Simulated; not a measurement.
## Which is lower?

The two ends of one reaction step of CH₆ClNOSi, closed shell (PBE0-D4/def2-TZVP).

A:

```json
{"atom": "Si1", "x (Å)": "-0.6165", "y (Å)": "0.5048", "z (Å)": "0.9489"}
{"atom": "N2", "x (Å)": "0.7226", "y (Å)": "0.1610", "z (Å)": "-0.0342"}
{"atom": "C3", "x (Å)": "0.8305", "y (Å)": "-0.9910", "z (Å)": "-0.9056"}
{"atom": "O4", "x (Å)": "-1.9979", "y (Å)": "0.6148", "z (Å)": "0.0838"}
{"atom": "H5", "x (Å)": "-1.9877", "y (Å)": "1.2025", "z (Å)": "-0.6748"}
{"atom": "H6", "x (Å)": "-0.9485", "y (Å)": "-0.4851", "z (Å)": "1.9915"}
{"atom": "Cl7", "x (Å)": "-0.1293", "y (Å)": "2.2716", "z (Å)": "1.8857"}
{"atom": "H8", "x (Å)": "1.5912", "y (Å)": "0.6338", "z (Å)": "0.1534"}
{"atom": "H9", "x (Å)": "1.4477", "y (Å)": "-1.7901", "z (Å)": "-0.4797"}
{"atom": "H10", "x (Å)": "-0.1626", "y (Å)": "-1.4062", "z (Å)": "-1.0913"}
{"atom": "H11", "x (Å)": "1.2504", "y (Å)": "-0.7161", "z (Å)": "-1.8778"}
```

B:

Si1  (-0.888, 0.440, 1.124)
N2  (0.455, 0.383, -0.263)
C3  (0.446, -0.915, -0.969)
O4  (-2.195, 0.066, 0.433)
H5  (0.191, 1.130, -0.903)
H6  (-0.205, -0.402, 2.140)
Cl7  (-0.482, 2.389, 1.724)
H8  (1.380, 0.612, 0.094)
H9  (0.767, -1.692, -0.277)
H10  (-0.581, -1.115, -1.270)
H11  (1.111, -0.896, -1.833)
(Å)

Basis: def2-TZVPP; cores frozen in the correlated methods. B3LYP uses VWN-RPA correlation.

Q: Which structure is lower at CCSD(T), and by how much? (An estimate is asked for; the value comes from the calculation.)

A: The calculation gives: A, by 23.32 kcal/mol (electronic energy, against the other). By their contacts, A is CH₆ClNOSi ([CH3][NH][SiH]([OH])[Cl]) and B is CH₆ClNOSi ([CH3][NH2][SiH]([O])[Cl]).

All methods give the same order:

```csv
method,E(B) − E(A) (kcal/mol)
SPW92,22.00
PBE-D4,20.50
BLYP-D4,20.06
r2SCAN-D4,22.57
B97M-V,23.21
PBE0-D4,23.97
B3LYP-D4,23.14
r2SCAN0-D4,25.14
BHLYP-D4,26.65
CAM-B3LYP-D4,24.69
wB97X-V,24.40
wB97M-V,24.19
B2PLYP,22.95
PBE-QIDH,24.78
RPA on PBE,22.20
HF,30.29
MP2,22.57
CCSD,24.78
CCSD(T),23.32
```

T1 diagnostic: at most 0.013.

Labels in which every atom is bracketed show which atoms are joined, not bond orders.

For scale, one of the runs: CCSD(T)/def2-TZVPP, 261 basis functions, launched by `dft run in.yaml --threads 8 --pin off --events-out ev --progress --plain --max-ram 19148MiB`. Hardware: 8 CPU threads of an Arm Neoverse V2, shared host. Wall time 86 s; peak host memory 6.2 GiB.
